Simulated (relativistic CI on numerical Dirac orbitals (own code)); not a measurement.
## Electric-dipole lines of Ac LXII

Calculated at this level of theory: Dirac-Coulomb-Breit CI, separate exchange-only KLI orbitals for each configuration, model QED, unscaled Slater integrals (own radial code, finite nucleus).

CI space (outside the closed core [Ne]): 3s2 3p6 3d10, 3s2 3p6 3d9 4s, 3s2 3p6 3d9 4p, 3s2 3p6 3d9 4d, 3s2 3p5 3d10 4s, 3s2 3p6 3d9 4f, 3s2 3p5 3d10 4p, 3s2 3p6 3d8 4s2, 3s2 3p5 3d10 4d, 3s2 3p6 3d8 4s 4p, 3s 3p6 3d10 4s, 3s2 3p6 3d9 5s, 3s2 3p5 3d10 4f, 3s2 3p6 3d8 4p2, 3s2 3p6 3d8 4s 4d, 3s2 3p6 3d9 5p, 3s2 3p5 3d9 4s2, 3s 3p6 3d10 4p, 3s2 3p6 3d8 4p 4d, 3s2 3p6 3d9 5d, 3s2 3p6 3d9 5f, 3s2 3p5 3d9 4s 4p, 3s2 3p6 3d9 5g, 3s2 3p6 3d8 4d2, 3s 3p6 3d10 4d, 3s2 3p5 3d9 4p2, 3s2 3p5 3d9 4s 4d, 3s 3p6 3d9 4s2, 3s2 3p4 3d10 4s2, 3s2 3p5 3d10 5s, 3s 3p6 3d10 4f, 3s2 3p6 3d9 6s, 3s2 3p5 3d9 4p 4d, 3s2 3p6 3d9 6p, 3s2 3p5 3d10 5p, 3s2 3p6 3d9 6d. Levels of other configurations are missing.

| λ vac (nm) | Lower | Upper | A (s⁻¹) | E lower (eV) | E upper (eV) |
| --- | --- | --- | --- | --- | --- |
| 0.26814 | 3s2 3p6 3d10 1S_0 [1] | 3s2 3p6 3d9 5f 1P°_1 [131] | 3.36e+14 | 0.00 | 4623.93 |
| 0.32449 | 3s2 3p6 3d10 1S_0 [1] | 3s2 3p5 3d10 4d 1P°_1 [70] | 2.82e+14 | 0.00 | 3820.89 |
| 0.34858 | 3s2 3p6 3d10 1S_0 [1] | 3s2 3p6 3d9 4f 1P°_1 [59] | 9.29e+14 | 0.00 | 3556.79 |
| 0.36347 | 3s2 3p6 3d10 1S_0 [1] | 3s2 3p6 3d9 4f 3D°_1 [51] | 5.33e+14 | 0.00 | 3411.15 |
| 0.82765 | 3s2 3p6 3d9 4d 3G_4 [19] | 3s2 3p6 3d9 5f 3H°_5 [120] | 3.64e+13 | 3101.33 | 4599.37 |
| 0.85429 | 3s2 3p6 3d9 4d 3G_5 [24] | 3s2 3p6 3d9 5f 3H°_6 [126] | 3.93e+13 | 3156.72 | 4608.03 |
| 0.95450 | 3s2 3p6 3d9 4f 3H°_4 [52] | 3s2 3p6 3d9 5g 3I_5 [166] | 6.84e+13 | 3523.43 | 4822.38 |
| 0.95535 | 3s2 3p6 3d9 4f 3H°_5 [42] | 3s2 3p6 3d9 5g 3I_6 [137] | 6.82e+13 | 3362.16 | 4659.96 |
| 0.95875 | 3s2 3p6 3d9 4f 3G°_4 [45] | 3s2 3p6 3d9 5g 3H_5 [140] | 5.74e+13 | 3369.45 | 4662.64 |
| 0.96342 | 3s2 3p6 3d9 4f 3H°_6 [46] | 3s2 3p6 3d9 5g 3I_7 [142] | 6.97e+13 | 3377.10 | 4664.02 |
| 0.96525 | 3s2 3p6 3d9 4f 3H°_5 [56] | 3s2 3p6 3d9 5g 3I_6 [168] | 6.95e+13 | 3542.31 | 4826.79 |
| 0.96724 | 3s2 3p6 3d9 4f 3F°_4 [48] | 3s2 3p6 3d9 5g 3G_5 [147] | 5.74e+13 | 3385.08 | 4666.92 |
| 0.96815 | 3s2 3p6 3d9 4f 3G°_4 [58] | 3s2 3p6 3d9 5g 3H_5 [170] | 6.44e+13 | 3548.45 | 4829.08 |
| 0.96882 | 3s2 3p6 3d9 4f 3G°_5 [49] | 3s2 3p6 3d9 5g 3H_6 [146] | 6.23e+13 | 3387.12 | 4666.87 |
| 2.6323 | 3s2 3p6 3d9 4p 3F°_2 [8] | 3s2 3p6 3d9 4d 3G_3 [31] | 3.11e+12 | 2791.15 | 3262.17 |
| 2.6361 | 3s2 3p6 3d9 4p 3F°_3 [5] | 3s2 3p6 3d9 4d 3G_4 [19] | 3.09e+12 | 2631.01 | 3101.33 |
| 2.9756 | 3s2 3p6 3d9 4s 3D_3 [2] | 3s2 3p6 3d9 4p 3D°_3 [13] | 1.30e+12 | 2493.86 | 2910.53 |
| 3.0223 | 3s2 3p6 3d9 4s 3D_2 [7] | 3s2 3p6 3d9 4p 3F°_3 [16] | 2.21e+12 | 2657.08 | 3067.32 |
| 3.0249 | 3s2 3p6 3d9 4s 3D_3 [2] | 3s2 3p6 3d9 4p 3F°_4 [10] | 2.19e+12 | 2493.86 | 2903.74 |
| 4.9010 | 3s2 3p6 3d9 4p 3F°_4 [10] | 3s2 3p6 3d9 4d 3G_5 [24] | 6.16e+11 | 2903.74 | 3156.72 |

Terms are leading LS components. Brackets give the number of a level in order of energy, since labels repeat. The list gives strong lines, with weight on those to low levels, without lines whose two gauges differ by over a factor of 2.5, among the lowest 400 of 2285 levels, so that lines to higher ones, which can be the strongest, are missing. Levels whose partners in the same complex of configurations lie outside the list can be far off, and so can their lines. Rates are taken at the computed energies, electric ones in the length gauge.

At this charge energies of transitions that change n are usually good to better than 1 %, and those within a shell (Δn = 0) to a few per cent.

LS names give the leading component of a level, which can be under half, so a name can repeat, a term be missing and a line seem to break the LS rules.

The run behind this took 3 s (wall time) on one thread (processor not recorded).
